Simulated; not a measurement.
Which is lower?

The two ends of one reaction step of CH₅BF₂S, closed shell (PBE0-D4/def2-TZVP).

A:

```
atom    x (Å)    y (Å)    z (Å)
  B1   0.9458  -1.0856  -0.9043
  S2   1.5846   0.2343  -1.9496
  F3  -0.1064  -1.7700  -1.3060
  F4   1.4977  -1.4075   0.2497
  H5  -0.8296   1.3626   0.2831
  C6  -1.2997   0.6934   1.0038
  H7   2.5829   0.5588  -1.1128
  H8  -1.8296  -0.0986   0.4749
  H9  -0.5387   0.2555   1.6496
 H10  -2.0069   1.2571   1.6115
```

B:

| atom | x (Å) | y (Å) | z (Å) |
| --- | --- | --- | --- |
| B1 | -0.0111 | -0.8830 | 0.2581 |
| S2 | 1.2202 | 1.6206 | -1.2364 |
| F3 | -0.0475 | -1.5347 | -0.8977 |
| F4 | 1.1169 | -1.0063 | 0.9469 |
| H5 | 2.3526 | 1.2102 | -0.6450 |
| C6 | -1.2580 | -0.1572 | 0.8370 |
| H7 | 1.3600 | 0.7416 | -2.2406 |
| H8 | -1.8520 | -0.8771 | 1.4126 |
| H9 | -0.9800 | 0.6494 | 1.5159 |
| H10 | -1.9009 | 0.2363 | 0.0493 |

Basis: def2-TZVPP; cores frozen in the correlated methods. B3LYP uses VWN-RPA correlation.

Which structure is lower at CCSD(T), and by how much? (Judge from chemistry; the value comes from the calculation.)

By the calculation: A, by 42.3 kJ/mol (electronic energy, against the other). By their contacts, A is a complex of BHSF₂ ([F][B]([F])[SH]) + CH₄ and B is a complex of CH₃BF₂ ([CH3][B]([F])[F]) + H₂S.

All methods give the same order:

| method | E(B) − E(A) (kJ/mol) |
| --- | --- |
| SPW92 | 38.8 |
| PBE-D4 | 46.6 |
| BLYP-D4 | 45.2 |
| r2SCAN-D4 | 46.6 |
| B97M-V | 46.9 |
| PBE0-D4 | 44.3 |
| B3LYP-D4 | 43.4 |
| r2SCAN0-D4 | 44.2 |
| BHLYP-D4 | 41.0 |
| CAM-B3LYP-D4 | 40.5 |
| wB97X-V | 41.8 |
| wB97M-V | 40.1 |
| B2PLYP | 45.2 |
| PBE-QIDH | 44.3 |
| RPA on PBE | 42.2 |
| HF | 42.6 |
| MP2 | 45.5 |
| CCSD | 40.8 |
| CCSD(T) | 42.3 |

No T1 diagnostic of these runs exceeds 0.012.

Labels in which every atom is bracketed show which atoms are joined, not bond orders.

For scale, one of the runs: CCSD(T)/def2-TZVPP, 236 basis functions, launched by `dft run in.yaml --threads 4 --pin off --events-out ev --progress --plain --max-ram 9574MiB`. Time: 2.4 min of wall clock on 4 CPU threads of an Intel Xeon; the host was shared. Peak host memory: 4.5 GiB.
